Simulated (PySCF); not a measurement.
Values are calculated unless marked as measured or tabulated.
CH4ClGeO

The system: CH4ClGeO, a small molecule (built as: Ge site whose three back bonds go to CH3, OH, Cl); neutral, doublet. The structure, one conformer, was relaxed in the gas phase by PBE0-D3(BJ)/def2-SVP. No frequency run checks that it is a minimum.

SMILES: [CH3][Ge]([OH])[Cl]

```xyz
8

Ge   -0.557   -0.085    0.711
C     0.555    1.003   -0.477
O    -1.321   -1.285   -0.360
Cl    0.760   -1.187    2.077
H     1.154    1.708    0.115
H    -0.085    1.551   -1.182
H     1.215    0.315   -1.026
H    -1.675   -2.048    0.114
```
(Å; atoms numbered from 1)

EPR values by unrestricted B3LYP, IGLO-III on C Cl O, def2-TZVP-core on Ge, pcH-1 on H (-core: s and p functions uncontracted, three tight s functions added).

(1) Predict g and the largest hyperfine couplings. Where does the spin sit?

(2) How do the isotropic couplings move with BHandHLYP?

Answers

(1) g = 1.9986, 2.0023, 2.0072. The spin sits on Ge1 (66 %, bonded to 1 C + 1 Cl + 1 O) by Mulliken populations.
| atom | isotope | isotropic (MHz) | dipolar, principal values (MHz) |
| --- | --- | --- | --- |
| Ge1 | 73Ge | -325.7 | -50.1, 24.7, 25.4 |
| C2 | 13C | 96.9 | -14.4, -13.8, 28.2 |
| Cl4 | 35Cl | 26.6 | -24.3, -22.6, 46.9 |
| O3 | 17O | -15.0 | -41.8, 20.4, 21.4 |
| H7 | 1H | 32.9 | -7.5, 0.1, 7.5 |
| H8 | 1H | -9.5 | -11.0, -3.7, 14.7 |

(2) Ge1 -325.7 to -345.6 MHz, C2 96.9 to 98.6 MHz, Cl4 26.6 to 29.2 MHz, O3 -15.0 to -20.0 MHz.

Hyperfine couplings lack scalar relativity, which matters from Cu on.

Of two timed runs behind this (inputs of 8 atoms), the shorter took 2.7 min of wall time and the longer 2.9 min, on one thread of Arm Neoverse N1. The hosts were shared with other jobs, which can slow a run.
